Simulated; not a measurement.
```yaml
crystal:
  periodic: [false, false, false]
  atoms:
    - {symbol: C, position_ang: [0.423608, 1.216293, -0.907767]}
    - {symbol: C, position_ang: [0.640166, 0.237916, -0.043384]}
    - {symbol: F, position_ang: [1.893250, 0.046401, 0.432522]}
    - {symbol: Si, position_ang: [-0.631763, -0.966295, 0.630853]}
    - {symbol: H, position_ang: [1.224525, 1.866221, -1.242617]}
    - {symbol: H, position_ang: [-0.573414, 1.378467, -1.294519]}
    - {symbol: H, position_ang: [-1.939235, -0.626678, 0.017594]}
    - {symbol: H, position_ang: [-0.242310, -2.355664, 0.281707]}
    - {symbol: H, position_ang: [-0.706227, -0.842960, 2.108410]}
basis:
  gaussian: {orbitals: "6-31G*", fitting: {mean_field: cc-pVTZ-jkfit}, final_grid: {core_spheres: 5, valence_spheres: 4, degree: 11}, point_charges: [{charge: 1.00, position_ang: [5.888, 0.903, 0.880]}]}
total_charge: 4
magnetization: {spin_polarized: true, initial_magnetization: 0}
hamiltonian: {xc: {name: PBE0}, dispersion: d3bj}
```

```sh
$ dft run in.yaml --threads 2 --pin off --events-out ev --progress --plain --max-ram 4352MiB
```

Output, abridged:

```
Functional definition: PBE0
  name "PBE0"
  cite "Adamo & Barone, J. Chem. Phys. 110, 6158 (1999) doi:10.1063/1.478522"
  cite "Perdew, Burke & Ernzerhof, Phys. Rev. Lett. 77, 3865 (1996) doi:10.1103/PhysRevLett.77.3865"
  parent pbe
  parameter a = 0.25
  parameter kappa = 0.804
  parameter beta = 0.06672455060314922
  exchange = (1 - a)*pbe_x(kappa = kappa, mu = beta*pi^2/3) + a*exact_x
  correlation = pbe_c(beta = beta)
508 factors; integrals over basis functions are off by at most 1.4e-1 eV
mean field evaluation 1: about -12567.6949 eV, gradient 1.2e2 eV
mean field evaluation 2: about -11824.8999 eV, gradient 2.6e2 eV
mean field evaluation 4: about -12523.6820 eV, gradient 1.4e2 eV
mean field evaluation 8: about -12646.7018 eV, gradient 1.2e0 eV
mean field evaluation 16: about -12646.7267 eV, gradient 9.8e-4 eV
mean field evaluation 96: about -12648.2629 eV, gradient 8.0e-6 eV
mean field -12648.26287026 eV, -464.8150871815 hartree, gradient 4.2e-6 eV, S^2 1.026572; 10 other end points of the search recorded, 0 dependent functions left out
reference -12648.26289463 eV, -464.8150880771 hartree; 18, 18 occupied and 56, 56 virtual orbitals, 508 factors
Total energy: -12648.40400144 eV, -464.8202736568 hartree
```

Q: What is wrong with this run?

A: The charge is far from anything that the molecule holds. The calculation finished and met its thresholds. The result belongs to that input, not to the molecule as meant.
